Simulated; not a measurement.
Harmonic vibrations of CH3ClOSiZn by finite differences.

```yaml
crystal:
  periodic: [false, false, false]
  atoms:
    - {symbol: Si, position_ang: [-0.673311, -0.174237, 0.697499]}
    - {symbol: C, position_ang: [0.646862, -0.702983, -0.591290]}
    - {symbol: Cl, position_ang: [2.321774, -0.526779, 0.098733]}
    - {symbol: O, position_ang: [0.492658, -1.139182, -1.674007]}
    - {symbol: Zn, position_ang: [0.227169, 2.714738, -1.594880]}
    - {symbol: H, position_ang: [-0.216025, 1.060217, 1.369511]}
    - {symbol: H, position_ang: [-1.956143, 0.014979, -0.016846]}
    - {symbol: H, position_ang: [-0.750784, -1.304151, 1.655580]}
basis:
  gaussian: {orbitals: def2-TZVP}
hamiltonian: {xc: pbe0, dispersion: d4}
phonons: {temperatures: {t_min: 298.15, t_max: 900, t_step: 200}}
```

```sh
$ dft run in.yaml --threads 4 --pin off --events-out ev --progress --plain --max-ram 10444MiB
```

Shortened log:

```
Functional definition: PBE0
mean field -71936.79818411 eV, -2643.6285727528 hartree, gradient 2.4e-5 eV, S^2 0.000000; 0 other end points of the search recorded, 0 dependent functions left out
mean field -71936.79806729 eV, -2643.6285684597 hartree, gradient 2.9e-6 eV, S^2 0.000000; 0 other end points of the search recorded, 0 dependent functions left out
mean field -71936.79812151 eV, -2643.6285704523 hartree, gradient 1.3e-6 eV, S^2 0.000000; 0 other end points of the search recorded, 0 dependent functions left out
mean field -71936.79807524 eV, -2643.6285687519 hartree, gradient 1.2e-6 eV, S^2 0.000000; 0 other end points of the search recorded, 0 dependent functions left out
mean field -71936.79810458 eV, -2643.6285698302 hartree, gradient 3.0e-6 eV, S^2 0.000000; 0 other end points of the search recorded, 0 dependent functions left out
mean field -71936.79812914 eV, -2643.6285707329 hartree, gradient 1.3e-6 eV, S^2 0.000000; 0 other end points of the search recorded, 0 dependent functions left out
mean field -71936.79806367 eV, -2643.6285683270 hartree, gradient 2.7e-6 eV, S^2 0.000000; 0 other end points of the search recorded, 0 dependent functions left out
mean field -71936.79811849 eV, -2643.6285703415 hartree, gradient 2.1e-6 eV, S^2 0.000000; 0 other end points of the search recorded, 0 dependent functions left out
mean field -71936.79810177 eV, -2643.6285697271 hartree, gradient 2.1e-6 eV, S^2 0.000000; 0 other end points of the search recorded, 0 dependent functions left out
mean field -71936.79809461 eV, -2643.6285694637 hartree, gradient 2.1e-6 eV, S^2 0.000000; 0 other end points of the search recorded, 0 dependent functions left out
mean field -71936.79813755 eV, -2643.6285710418 hartree, gradient 2.1e-6 eV, S^2 0.000000; 0 other end points of the search recorded, 0 dependent functions left out
mean field -71936.79793249 eV, -2643.6285635059 hartree, gradient 2.1e-6 eV, S^2 0.000000; 0 other end points of the search recorded, 0 dependent functions left out
mean field -71936.79793126 eV, -2643.6285634609 hartree, gradient 2.1e-6 eV, S^2 0.000000; 0 other end points of the search recorded, 0 dependent functions left out
mean field -71936.79819657 eV, -2643.6285732108 hartree, gradient 2.0e-6 eV, S^2 0.000000; 0 other end points of the search recorded, 0 dependent functions left out
mean field -71936.79809757 eV, -2643.6285695728 hartree, gradient 1.8e-6 eV, S^2 0.000000; 0 other end points of the search recorded, 0 dependent functions left out
mean field -71936.79815175 eV, -2643.6285715636 hartree, gradient 1.9e-6 eV, S^2 0.000000; 0 other end points of the search recorded, 0 dependent functions left out
mean field -71936.79820957 eV, -2643.6285736885 hartree, gradient 2.0e-6 eV, S^2 0.000000; 0 other end points of the search recorded, 0 dependent functions left out
mean field -71936.79818308 eV, -2643.6285727152 hartree, gradient 1.2e-6 eV, S^2 0.000000; 0 other end points of the search recorded, 0 dependent functions left out
mean field -71936.79815883 eV, -2643.6285718239 hartree, gradient 2.2e-6 eV, S^2 0.000000; 0 other end points of the search recorded, 0 dependent functions left out
mean field -71936.79815991 eV, -2643.6285718636 hartree, gradient 1.6e-6 eV, S^2 0.000000; 0 other end points of the search recorded, 0 dependent functions left out
mean field -71936.79815386 eV, -2643.6285716413 hartree, gradient 1.9e-6 eV, S^2 0.000000; 0 other end points of the search recorded, 0 dependent functions left out
mean field -71936.79810857 eV, -2643.6285699771 hartree, gradient 1.7e-6 eV, S^2 0.000000; 0 other end points of the search recorded, 0 dependent functions left out
mean field -71936.79817060 eV, -2643.6285722563 hartree, gradient 2.1e-6 eV, S^2 0.000000; 0 other end points of the search recorded, 0 dependent functions left out
mean field -71936.79791858 eV, -2643.6285629947 hartree, gradient 2.1e-6 eV, S^2 0.000000; 0 other end points of the search recorded, 0 dependent functions left out
mean field -71936.79795735 eV, -2643.6285644198 hartree, gradient 2.1e-6 eV, S^2 0.000000; 0 other end points of the search recorded, 0 dependent functions left out
mean field -71936.79817654 eV, -2643.6285724747 hartree, gradient 2.5e-6 eV, S^2 0.000000; 0 other end points of the search recorded, 0 dependent functions left out
mean field -71936.79819158 eV, -2643.6285730274 hartree, gradient 2.7e-6 eV, S^2 0.000000; 0 other end points of the search recorded, 0 dependent functions left out
mean field -71936.79828973 eV, -2643.6285766344 hartree, gradient 1.2e-6 eV, S^2 0.000000; 0 other end points of the search recorded, 0 dependent functions left out
mean field -71936.79807738 eV, -2643.6285688307 hartree, gradient 2.6e-6 eV, S^2 0.000000; 0 other end points of the search recorded, 0 dependent functions left out
mean field -71936.79813236 eV, -2643.6285708511 hartree, gradient 6.9e-6 eV, S^2 0.000000; 0 other end points of the search recorded, 0 dependent functions left out
mean field -71936.79823533 eV, -2643.6285746351 hartree, gradient 6.9e-6 eV, S^2 0.000000; 0 other end points of the search recorded, 0 dependent functions left out
mean field -71936.79816500 eV, -2643.6285720508 hartree, gradient 2.8e-6 eV, S^2 0.000000; 0 other end points of the search recorded, 0 dependent functions left out
mean field -71936.79818107 eV, -2643.6285726411 hartree, gradient 2.2e-6 eV, S^2 0.000000; 0 other end points of the search recorded, 0 dependent functions left out
mean field -71936.79813859 eV, -2643.6285710800 hartree, gradient 1.2e-6 eV, S^2 0.000000; 0 other end points of the search recorded, 0 dependent functions left out
mean field -71936.79814517 eV, -2643.6285713219 hartree, gradient 1.1e-6 eV, S^2 0.000000; 0 other end points of the search recorded, 0 dependent functions left out
mean field -71936.79818054 eV, -2643.6285726218 hartree, gradient 2.4e-6 eV, S^2 0.000000; 0 other end points of the search recorded, 0 dependent functions left out
mean field -71936.79815483 eV, -2643.6285716768 hartree, gradient 2.2e-6 eV, S^2 0.000000; 0 other end points of the search recorded, 0 dependent functions left out
mean field -71936.79812916 eV, -2643.6285707334 hartree, gradient 1.0e-6 eV, S^2 0.000000; 0 other end points of the search recorded, 0 dependent functions left out
mean field -71936.79815001 eV, -2643.6285714997 hartree, gradient 1.2e-6 eV, S^2 0.000000; 0 other end points of the search recorded, 0 dependent functions left out
mean field -71936.79817138 eV, -2643.6285722853 hartree, gradient 1.7e-6 eV, S^2 0.000000; 0 other end points of the search recorded, 0 dependent functions left out
mean field -71936.79818300 eV, -2643.6285727120 hartree, gradient 1.5e-6 eV, S^2 0.000000; 0 other end points of the search recorded, 0 dependent functions left out
mean field -71936.79817352 eV, -2643.6285723639 hartree, gradient 7.0e-7 eV, S^2 0.000000; 0 other end points of the search recorded, 0 dependent functions left out
mean field -71936.79815892 eV, -2643.6285718273 hartree, gradient 2.4e-6 eV, S^2 0.000000; 0 other end points of the search recorded, 0 dependent functions left out
mean field -71936.79817037 eV, -2643.6285722480 hartree, gradient 2.3e-6 eV, S^2 0.000000; 0 other end points of the search recorded, 0 dependent functions left out
mean field -71936.79818594 eV, -2643.6285728201 hartree, gradient 2.2e-6 eV, S^2 0.000000; 0 other end points of the search recorded, 0 dependent functions left out
mean field -71936.79814789 eV, -2643.6285714220 hartree, gradient 1.0e-6 eV, S^2 0.000000; 0 other end points of the search recorded, 0 dependent functions left out
mean field -71936.79814989 eV, -2643.6285714954 hartree, gradient 1.0e-6 eV, S^2 0.000000; 0 other end points of the search recorded, 0 dependent functions left out
mean field -71936.79816233 eV, -2643.6285719526 hartree, gradient 9.1e-7 eV, S^2 0.000000; 0 other end points of the search recorded, 0 dependent functions left out
mean field -71936.79815195 eV, -2643.6285715712 hartree, gradient 8.9e-7 eV, S^2 0.000000; 0 other end points of the search recorded, 0 dependent functions left out
Total energy: -71937.01710801 eV, -2643.6366180578 hartree
Atom 0 at    -0.673311    -0.174237     0.697499 Å, force    -0.000565     0.000308     0.000608 eV/Å
Atom 1 at     0.646862    -0.702983    -0.591290 Å, force     0.000953     0.000295     0.000057 eV/Å
Atom 2 at     2.321774    -0.526779     0.098733 Å, force    -0.000398     0.000032    -0.000403 eV/Å
Atom 3 at     0.492658    -1.139182    -1.674007 Å, force    -0.000095    -0.000384     0.000243 eV/Å
Atom 4 at     0.227169     2.714738    -1.594880 Å, force     0.000009    -0.000027     0.000114 eV/Å
Atom 5 at    -0.216025     1.060217     1.369511 Å, force    -0.000189    -0.000685    -0.000314 eV/Å
Atom 6 at    -1.956143     0.014979    -0.016846 Å, force     0.000340     0.000013     0.000282 eV/Å
Atom 7 at    -0.750784    -1.304151     1.655580 Å, force    -0.000054     0.000448    -0.000587 eV/Å
Dipole moment:    -0.334066     0.208190     0.293894 e Å
Vibrations: 21.27 36.88 49.50 127.82 182.64 369.82 392.50 445.52 619.42 669.09 803.73 907.57 925.70 930.38 1876.23 2242.87 2264.53 2280.07 cm⁻¹, zero-point energy 0.938903 eV
```

It took 2.4 min on 4 threads of an Arm Neoverse V1 on a shared host, with 0.66 GiB of host memory at the peak.
